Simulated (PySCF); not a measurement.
B(Cl)(OH)2(NH3) (BClH₅NO₂), SMILES N.OB(O)Cl (of its parts, which are bonded in the computed structure), neutral, multiplicity 1.

Coordinates come from a PBE0-D3(BJ)/def2-SVP optimisation. One conformer was computed; it need not be the lowest.

Method: PBE0-D3(BJ)/def2-SVP (PySCF).

Frequencies are harmonic and unscaled.

| mode | ν (cm⁻¹) | IR (km/mol) | Raman (Å⁴/amu) | depolarisation | moving atoms (share of kinetic energy) |
|---|---|---|---|---|---|
| 1 | 118 | 0.4 | 0.1 | 0.73 | H 98 % |
| 2 | 212 | 7.3 | 1.1 | 0.56 | H 36 %, O 27 %, N 21 %, Cl 14 % |
| 3 | 259 | 43.3 | 0.7 | 0.75 | O 49 %, H 34 %, N 11 % |
| 4 | 290 | 49.1 | 1.6 | 0.75 | H 62 %, O 14 %, Cl 11 %, N 10 % |
| 5 | 328 | 85.5 | 0.8 | 0.57 | H 57 %, O 22 %, Cl 11 % |
| 6 | 360 | 9.0 | 1.2 | 0.55 | O 41 %, H 31 %, Cl 13 %, B 10 % |
| 7 | 377 | 37.7 | 1.9 | 0.51 | O 32 %, Cl 31 %, H 24 %, N 11 % |
| 8 | 462 | 5.7 | 2.5 | 0.64 | H 37 %, N 28 %, O 26 % |
| 9 | 553 | 74.1 | 4.4 | 0.14 | O 30 %, B 28 %, H 23 %, Cl 11 % |
| 10 | 664 | 117.9 | 2.7 | 0.45 | B 51 %, H 26 %, N 16 % |
| 11 | 828 | 5.8 | 1.2 | 0.70 | H 64 %, N 20 %, O 15 % |
| 12 | 850 | 54.1 | 1.0 | 0.72 | H 57 %, O 21 %, N 15 % |
| 13 | 964 | 191.3 | 2.1 | 0.59 | H 53 %, O 32 %, B 14 % |
| 14 | 1080 | 248.0 | 0.9 | 0.59 | H 63 %, B 22 %, O 14 % |
| 15 | 1154 | 312.8 | 0.7 | 0.75 | B 45 %, H 37 %, O 17 % |
| 16 | 1286 | 222.3 | 2.2 | 0.30 | H 81 %, N 18 % |
| 17 | 1320 | 309.6 | 0.5 | 0.55 | B 71 %, O 20 % |
| 18 | 1592 | 26.3 | 5.4 | 0.72 | H 95 % |
| 19 | 1607 | 20.9 | 5.9 | 0.75 | H 95 % |
| 20 | 3488 | 17.7 | 102.8 | 0.02 | H 98 % |
| 21 | 3621 | 58.1 | 56.4 | 0.73 | H 92 %, N 8 % |
| 22 | 3636 | 61.8 | 35.7 | 0.75 | H 92 %, N 8 % |
| 23 | 3940 | 76.6 | 72.2 | 0.34 | H 94 % |
| 24 | 3940 | 65.2 | 60.8 | 0.17 | H 94 % |
